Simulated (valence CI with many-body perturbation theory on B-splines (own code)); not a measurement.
# Level structure of Th XXVI

Calculated by valence CI with perturbative core correlation (CI+MBPT): five valence electrons over a frozen Dirac-Fock core [Kr] 4d10 4f14, a basis of 9 s, 9 p, 8 d, 6 f, 3 g, 1 h functions for each j, with the one-electron correlation potential Σ1, the two-electron term Σ2, the three-electron term Σ3, Breit, model QED; selected CI, second order for the rest (own B-spline code, finite nucleus).

No measured spectrum was set against this ion. As an estimate, levels hold to about 250 cm⁻¹ or 0.2 % of their energy and the worst to 1 %, as in measured heavy ions of charge 2 to 7; those with d or f electrons hold less well. The list stops below the first excitations out of the core.

Levels 1 to 10 of 10, with energies above the lowest level, (5s^2 5p1/2^2 5p3/2) J=3/2. "Leading %" is the weight of the configuration and term that name the level; weights of strongly mixed levels are sums over their largest components and can fall short. In the jj column 3d3/2^4 stands for four electrons in 3d with j = 3/2.

```
No.  Configuration  Term    J  E (cm⁻¹)  Leading %    Second component      g                 Leading jj
  1        5s2.5p3   2P°  3/2         0         47    26 % 5s2.5p3 2D°  1.364  5s^2 5p1/2^2 5p3/2 (99 %)
  2        5s2.5p3   4S°  3/2    440710         54    44 % 5s2.5p3 2D°  1.458  5s^2 5p1/2 5p3/2^2 (99 %)
  3        5s2.5p3   2D°  5/2    466090         99                      1.198  5s^2 5p1/2 5p3/2^2 (99 %)
  4        5s2.5p3   2P°  1/2    498370         99                      0.663  5s^2 5p1/2 5p3/2^2 (99 %)
  5     5s2.5p2.5d    2D  3/2    783430         38  34 % 5s2.5p2.5d 4F  0.792  5s^2 5p1/2^2 5d3/2 (97 %)
  6     5s2.5p2.5d    2D  5/2    883800         23      16 % 5s.5p4 4P  1.281  5s^2 5p1/2^2 5d5/2 (76 %)
  7        5s2.5p3   2P°  3/2    944170         52    28 % 5s2.5p3 2D°  1.307        5s^2 5p3/2^3 (98 %)
  8         5s.5p4    4P  5/2    955710         55      20 % 5s.5p4 2D  1.407  5s 5p1/2^2 5p3/2^2 (74 %)
  9         5s.5p4    2S  1/2   1011500         58      30 % 5s.5p4 4P  2.105  5s 5p1/2^2 5p3/2^2 (94 %)
 10         5s.5p4    2P  3/2   1019500         40      34 % 5s.5p4 2D  1.177  5s 5p1/2^2 5p3/2^2 (90 %)
```

The ionisation energy to 5s2.5p2 3P_0 of the next ion comes out as 726.17 eV (NIST: 750 ± 40 eV (theoretical)). All 10 levels together are meant to be complete up to 1055000 cm⁻¹.

Timing: the calculation behind this needed 2 min of wall time on one thread of Arm Neoverse V2. The host was shared with other jobs, which can slow a run.
